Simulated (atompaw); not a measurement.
## PBE PAW (atompaw) dataset for lawrencium, scalar-relativistic all-electron reference.

lawrencium, PAW, made with atompaw 4.2.0.5 (PBE, scalar-relativistic). Core [Xe] 4f14 5d10 6s2, reference 5f14 6p6 6d0.5 7s1.5 7p1. Waves: 7s (bound): rc 2.65 bohr; 7s channel at 1.5 Ry: rc 2.65 bohr; 6p (bound): rc 2.30 bohr; 7p (bound): rc 2.25 bohr; 6d (bound): rc 2.25 bohr; 6d channel at 1.55 Ry: rc 2.25 bohr; 5f (bound): rc 1.20 bohr; 5f channel at 2.7 Ry: rc 1.20 bohr. Local part: troulliermartins scheme with l = 4 at 0 Ry, radius 2.05 bohr. Core correction: smooth core density matched at 1.70 bohr. Augmentation charge: sinc compensation charge, radius 2.50 bohr; PAW radius 2.65 bohr; waves and projectors: custom polynom2 7 10 vanderbiltortho.

Poles of the logarithmic derivatives, all-electron (AE) and pseudo (PS). s: poles at 2.5 (AE) and 2.5 (PS) Ry. p: poles at -2.1 (AE) and -2.1, 4.8 (PS) Ry. d: poles at 1.0 (AE) and 1.0 (PS) Ry. f: poles at -1.0, 4.6 (AE) and -1.0, 4.6 (PS) Ry. Test radius 2.66 bohr.

- Ghost test: ghost state, extra bound levels that the all-electron valence spectrum of the same l lacks: s at -122.3 eV (other channels not judged); a true bound ghost makes a file unfit for plane-wave use (spherical-Bessel basis up to 400 Ry, 20 bohr box)
- Lowest eigenvalue of the overlap operator: 0.34 (s channel)
- Overlap eigenvalues printed by atompaw (projector basis): 0.0697, 0.317, 3.41, 4.06, 60.8, 219, 680, 4.59e+05
- Share of each valence orbital outside the PAW sphere: 7s 71 %, 6p 3 %, 7p 95 %, 6d 50 %, 5f 1 %

Run time: the atompaw run behind this took 25 s of wall time on one thread (processor not recorded).
